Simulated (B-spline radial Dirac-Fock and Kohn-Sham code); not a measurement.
Calculated with a radial finite-basis atomic code, using Dirac-Fock energy differences between relaxed states, corrected for Breit and QED terms. No correlation.

Q: Identify the element and charge state from the binding energies below (tabulated ground configuration; the least bound level is included).

```
level  binding energy (eV)
    K              85979.4
   L1              17664.9
   L3              15102.9
   M2               5952.9
   M3               5498.2
   M4               5067.8
   N1               3050.4
```

A: Hg⁵¹⁺: Z = 80 with 29 electrons, [Ar] 3d10 4s1. The hydrogen-like estimate √(E/Ry) = 79.5 for the K level lies 0.5 below Z (screening lowers it, relativity raises it); the outermost level, at 3050.4 eV, fixes the charge.

Q: Identify the element and charge state from the binding energies below (tabulated ground configuration; the least bound level is included).

| level | binding energy (eV) |
| --- | --- |
| K | 144748.1 |
| L1 | 35161.2 |
| L2 | 34399.8 |
| L3 | 29024.8 |

A: Cf⁸⁸⁺: Z = 98 with 10 electrons, [He] 2s2 2p6. The hydrogen-like estimate √(E/Ry) = 103.1 for the K level lies 5.1 above Z (screening lowers it, relativity raises it); the outermost level, at 29024.8 eV, fixes the charge.

Q: Identify the element and charge state from the binding energies below (tabulated ground configuration; the least bound level is included).

```csv
level,binding energy (eV)
K,149949.5
L1,35317.6
L2,34454.3
M1,13953.0
"M2,3",12562.0
```

A: Fm⁸³⁺: Z = 100 with 17 electrons, [Ne] 3s2 3p5. The hydrogen-like estimate √(E/Ry) = 105.0 for the K level lies 5.0 above Z (screening lowers it, relativity raises it); the outermost level, at 12562.0 eV, fixes the charge.

Q: An atom or ion in its tabulated ground configuration has these computed binding energies (the last is its least bound level). Which is it?

```tsv
level	binding energy (eV)
K	32366.7
L3	4889.4
M3	1338.4
M4	1103.1
M5	1092.3
N1	616.9
N2,3	558.7
```

A: Te¹⁹⁺: Z = 52 with 33 electrons, [Ar] 3d10 4s2 4p3. The hydrogen-like estimate √(E/Ry) = 48.8 for the K level lies 3.2 below Z (screening lowers it, relativity raises it); the outermost level, at 558.7 eV, fixes the charge.
